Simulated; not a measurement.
A set of 12 reactions (ligand exchange), with CCSD(T)/CBS values in kJ/mol:

```
                                                                      reaction      ΔE
                               `C[SiH2]B[SiH3]` + H–F → `FB[SiH3]` + `C[SiH3]`  -145.9
                                              `NB(F)S` + HCl → `NB(S)Cl` + H–F    44.1
                                `OCB(F)O[SiH3]` + H₂S → `FB(S)O[SiH3]` + CH₃OH   -51.3
                          `[SiH3][AlH][GeH3]` + HCl → `[Cl][AlH][GeH3]` + SiH₄  -164.4
                                  `[NH2][Mg][F]` + HBr → `[NH2][Mg][Br]` + H–F   -34.4
              `[SiH3]O[CH2][AlH][Cl]` + CH₃NH₂ → `C[NH][AlH][Cl]` + `CO[SiH3]`  -110.1
     `[SiH3]C[CH2][GeH3]` + `O[SiH](O)S` → `O[SiH](O)S[SiH3]` + `C[CH2][GeH3]`   -72.6
                    `CN([SiH3])[SiH](O)O` + CH₃SH → `CS[SiH](O)O` + `CN[SiH3]`    11.8
                                              `OCBBCl` + HBr → `OCBBr` + `BCl`  -109.8
                          `F[SiH2]O[SiH2]F` + CH₃OH → `CO[SiH2]F` + `O[SiH2]F`    14.1
`[SiH3]O[CH2][AlH][Cl]` + `[OH][InH2]` → `[SiH3][O][InH2]` + `O[CH2][AlH][Cl]`   -10.3
                        `[SiH3][SiH2][SnH3]` + CH₃OH → `CO[SiH2][SnH3]` + SiH₄   -69.9
```

Isolated molecules relaxed with PBE0-D4/def2-TZVP; ΔE leaves out vibrations. CBS: MP2 limit from def2 TZ/QZ plus the TZ coupled-cluster correction, frozen cores. Small cases extrapolate CCSD(T) itself. DFT in def2-TZVPP. B3LYP here is the variant with VWN-RPA as its local correlation; programs differ in this. Elements past krypton have def2 core potentials. For Br, Ge, In, Mg, Sn outer-core shells are correlated without core-valence functions, which leaves a few kJ/mol of doubt a bond. Scalar relativity is left out up to krypton. Each species was taken in one conformer, which may not be the lowest. Close contacts that the SMILES don't draw, and that count in the energies: B···O 1.69 Å in `OCBBCl`.

(1) Give the mean, mean absolute and largest difference (level minus CCSD(T)/CBS, kJ/mol) for: PBE0-D4, B2PLYP, PBE, r2SCAN, PBE0, B3LYP, HF/def2-TZVPP, MP2/def2-TZVPP, SCS-MP2/def2-TZVPP, CCSD(T)/def2-TZVPP, HF/def2-QZVPP, SCS-MP2/def2-QZVPP, HF/CBS(def2), MP2/CBS(def2). (Estimate.)

The largest T1 diagnostic in the set is 0.017, for `[OH][InH2]` (customary mark 0.02).

CCSD(T)/CBS is a level of theory with its own doubt, and the functionals carry their triple-zeta basis error, so these figures describe this set and don't rank the functionals.

Results:

(1) The calculation gave: 
```csv
level,mean,mean absolute,largest
PBE0-D4,2.7,5.7,15.3
B2PLYP,-2.9,5.6,-18.2
PBE,3.8,8.8,18.9
r2SCAN,0.1,4.5,-9.0
PBE0,1.5,5.6,15.5
B3LYP,-2.4,6.8,-21.9
HF/def2-TZVPP,-11.3,16.4,-32.7
MP2/def2-TZVPP,-3.2,3.6,-9.0
SCS-MP2/def2-TZVPP,-3.4,5.0,-13.9
CCSD(T)/def2-TZVPP,1.0,2.6,-5.4
HF/def2-QZVPP,-11.1,16.4,-33.2
SCS-MP2/def2-QZVPP,-3.9,4.9,-11.5
HF/CBS(def2),-11.0,16.4,-33.3
MP2/CBS(def2),-4.3,4.4,-11.6
```

Wall-clock times of runs on species here (2 to 15 atoms): PBE0-D4/def2-TZVPP single point (40 runs), 0.15 to 13 s each on 2 to 4 threads, plus one NVIDIA H100 GPU for 2 of the runs; CCSD(T)/def2-QZVPP single point (12 runs), 0.75 to 87 s each on 2 to 4 threads, plus one NVIDIA H100 GPU for 4 of the runs; PBE0-D4/def2-TZVP relaxation (40 runs), 0.6 s to 3.3 min each on 2 to 4 threads, plus one NVIDIA H100 GPU for 2 of the runs; MP2/def2-QZVPP single point (27 runs), 4.1 to 69 s each on 2 to 4 threads, plus one NVIDIA H100 GPU for 2 of the runs; CCSD(T)/def2-TZVPP single point (40 runs), 0.25 s to 6 min each on 2 to 4 threads, plus one NVIDIA H100 GPU for 4 of the runs; PBE0-D4/def2-TZVP vibrational analysis (31 runs), 1.2 s to 7.1 min each on 2 to 4 threads. They ran on various AMD EPYC, Arm Neoverse and Intel Xeon processors (where recorded). Some hosts and some GPUs were shared, so the times are rough. The program was a development build.
